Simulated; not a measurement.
`CC[SiH2][AlH2]` + H–F → `CC[SiH2]F` + `[AlH3]`  (cleavage of the Si–Al bond)

Program: an electronic-structure code. Geometries: PBE0-D4/def2-TZVP. ΔE: electronic, gas phase. CBS: MP2 limit from def2 TZ/QZ plus the TZ coupled-cluster correction, frozen cores. This one scheme is used for every species. DFT in def2-TZVPP. One conformer a species, not always the lowest.

CCSD(T)/CBS gives -31.8 kcal/mol.

Task: Another level gave -26.8 kcal/mol. Which?
A. PBE-D4/def2-TZVPP
B. HF/def2-TZVPP
C. PBE/def2-TZVPP
D. ωB97X-V/def2-TZVPP

Result: A. PBE-D4 -26.8, ωB97X-V -33.3, HF/def2-TZVPP -40.3, PBE -27.8 kcal/mol.

Largest T1 diagnostic among the species: 0.011.

From PBE to PBE0 (25 % exact exchange), in def2-TZVPP and without D4, ΔE moves by −1.3 kcal/mol. The D4 term adds +1.6 kcal/mol with B3LYP and +1.0 kcal/mol with PBE0; it sums over pairs of atoms, weighted by their polarisabilities, and B3LYP, whose exchange is more repulsive, gets the larger term.

B3LYP here is the variant with VWN-RPA as its local correlation; programs differ in this.

CCSD(T)/CBS has its own doubt, a few kJ/mol and more with outer-core shells, so smaller differences from it don't rank the levels.

Wall-clock times of runs on species here: PBE0-D4/def2-TZVP relaxation (4 runs), 0.76 to 33 s each. They ran on 2 to 4 threads of AMD EPYC 7R13 or Arm Neoverse V1 (where recorded), plus one NVIDIA H100 GPU for one of the runs. Some shared hosts and GPUs; development build.
